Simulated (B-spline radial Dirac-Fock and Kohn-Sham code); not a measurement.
# Ionisation of each subshell: Cf⁺

System: californium as Cf⁺, 1s2 2s2 2p6 3s2 3p6 3d10 4s2 4p6 4d10 4f14 5s2 5p6 5d10 5f9 6s2 6p6 7s1 7p1 (an excited configuration); nuclear rms radius 5.8435 fm (A = 251).

These are calculated numbers from a radial finite-basis atomic code; the model is ΔSCF Dirac-Fock with Breit, self-energy and vacuum polarisation, finite nucleus, configuration average. Correlation and solid-state effects are left out. Energies are counted from the vacuum level. Subshells whose hole state is unreliable or did not converge are left out.

All terms are in eV, carry their sign (relaxation lowers the binding energy) and add up to the binding energy; ⟨r⟩ is the mean radius of the orbital in the initial state.

| subshell | −ε (Koopmans) | relaxation | Breit | self-energy | vacuum polarisation | binding energy | ⟨r⟩ (bohr) |
| --- | --- | --- | --- | --- | --- | --- | --- |
| 1s | 135990.1 | -112.79 | -599.98 | -443.74 | 122.09 | 134955.7 | 0.012 |
| 2s | 26241.2 | -68.30 | -77.03 | -75.90 | 20.37 | 26040.3 | 0.051 |
| 2p1/2 | 25337.0 | -74.62 | -127.68 | -9.19 | 3.03 | 25128.5 | 0.041 |
| 2p3/2 | 20065.7 | -67.16 | -64.48 | -7.08 | -0.58 | 19926.4 | 0.052 |
| 3s | 6858.2 | -40.00 | -15.66 | -17.85 | 4.82 | 6789.5 | 0.133 |
| 3p1/2 | 6445.4 | -41.78 | -26.32 | -2.64 | 0.80 | 6375.4 | 0.125 |
| 3p3/2 | 5199.4 | -37.64 | -12.40 | -1.93 | -0.18 | 5147.2 | 0.145 |
| 3d3/2 | 4559.2 | -41.62 | -11.34 | 1.06 | -0.21 | 4507.1 | 0.125 |
| 3d5/2 | 4317.9 | -40.32 | -7.51 | 0.47 | -0.19 | 4270.3 | 0.130 |
| 4s | 1869.4 | -20.16 | -3.73 | -4.86 | 1.32 | 1842.0 | 0.289 |
| 4p1/2 | 1678.3 | -20.40 | -6.40 | -0.63 | 0.21 | 1651.1 | 0.286 |
| 4p3/2 | 1339.2 | -18.22 | -2.56 | -0.45 | -0.06 | 1317.9 | 0.323 |
| 4d3/2 | 1037.4 | -18.65 | -1.99 | 0.33 | -0.07 | 1017.0 | 0.317 |
| 4d5/2 | 976.2 | -18.03 | -1.05 | 0.18 | -0.06 | 957.2 | 0.328 |
| 4f5/2 | 578.3 | -19.19 | -0.14 | 0.30 | -0.05 | 559.2 | 0.313 |
| 4f7/2 | 561.7 | -18.84 | 0.28 | 0.24 | -0.05 | 543.4 | 0.318 |
| 5s | 453.7 | -9.26 | -0.87 | -1.26 | 0.34 | 442.6 | 0.594 |
| 5p1/2 | 373.7 | -8.90 | -1.46 | -0.12 | 0.05 | 363.2 | 0.614 |
| 5p3/2 | 288.2 | -7.61 | -0.47 | -0.08 | -0.02 | 280.0 | 0.690 |
| 5d3/2 | 168.3 | -6.73 | -0.26 | 0.10 | -0.02 | 161.4 | 0.761 |
| 5d5/2 | 155.2 | -6.35 | -0.06 | 0.07 | -0.02 | 148.8 | 0.788 |
| 5f | 25.40 | -3.84 | 0.12 | 0.05 | -0.01 | 21.73 | 1.131 |
| 6p1/2 | 54.73 | -2.17 | -0.23 | -0.01 | 0.01 | 52.32 | 1.439 |
| 6p3/2 | 39.59 | -1.59 | -0.05 | 0.00 | -0.01 | 37.95 | 1.682 |
| 7s | 14.00 | -0.20 | -0.01 | -0.03 | 0.01 | 13.77 | 3.474 |
| 7p | 8.61 | -0.06 | -0.01 | 0.00 | 0.00 | 8.54 | 4.874 |

For the deepest level, K (1s), the Breit terms make up -0.445 % of the binding energy, QED -0.238 % and orbital relaxation -0.084 %.

Spin-orbit splittings: 2p 5202.1 eV, 3p 1228.2 eV, 3d 236.8 eV, 4p 333.1 eV, 4d 59.80 eV, 4f 15.85 eV, 5p 83.23 eV, 5d 12.57 eV.
